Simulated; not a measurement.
H$_{3}$O$_{3}$Si, charge +1, singlet, geometry from GFN2-xTB (a state made from the parent by changing its charge). Base run: the program with MP2/aug-cc-pVDZ.

Input for the program:
Input:
```yaml
crystal:
  periodic: [false, false, false]
  atoms:
    - {symbol: O, position_ang: [-1.12960250, -0.84357260, -0.60285444]}
    - {symbol: Si, position_ang: [0.01662464, 0.01491771, 0.00929402]}
    - {symbol: O, position_ang: [-0.20937217, 1.55431557, 0.17648627]}
    - {symbol: O, position_ang: [1.25731395, -0.85448987, 0.36884230]}
    - {symbol: H, position_ang: [-2.00721277, -0.61189348, -0.92176481]}
    - {symbol: H, position_ang: [0.29419884, 2.30139654, 0.50774774]}
    - {symbol: H, position_ang: [2.13355472, -0.74837579, 0.74410777]}
basis:
  gaussian:
    orbitals: aug-cc-pVDZ
total_charge: 1
magnetization: {spin_polarized: false}
correlation: {method: mp2}
```

Each row names what was changed in the base input (with any setting that the change needs).

```csv
change,basis functions,E (Eh),MP2 correlation (Eh)
base,123,-515.83364,-0.67293
basis = STO-3G,?,?,?
basis = 3-21G,46,-512.73333,-0.39524
basis = 6-31G,46,-515.33713,-0.41370
basis = def2-SV(P),?,?,?
basis = pcseg-1,75,?,?
basis = def2-SVP,75,-515.49315,-0.63219
basis = pc-1,75,-515.69717,-0.63678
basis = 6-311++G**,118,-515.89282,-0.68157
basis = aug-pcseg-1,123,-515.72132,-0.65980
basis = cc-pV(T+d)Z,?,?,?
basis = def2-TZVPD,190,-516.07247,-0.80026
basis = cc-pVQZ,314,-516.16130,-0.87334
```

Question: Some entries are withheld; supply them.

Answer: 
- basis = STO-3G, basis functions: 27
- basis = STO-3G, E (Eh): -508.85925
- basis = STO-3G, MP2 correlation (Eh): -0.15290
- basis = def2-SV(P), basis functions: 66
- basis = def2-SV(P), E (Eh): -515.44419
- basis = def2-SV(P), MP2 correlation (Eh): -0.61756
- basis = pcseg-1, E (Eh): -515.67282
- basis = pcseg-1, MP2 correlation (Eh): -0.63666
- basis = cc-pV(T+d)Z, basis functions: 171
- basis = cc-pV(T+d)Z, E (Eh): -516.07825
- basis = cc-pV(T+d)Z, MP2 correlation (Eh): -0.80889

Totals compare only among sets that treat the same electrons; sets with core potentials leave the core out.
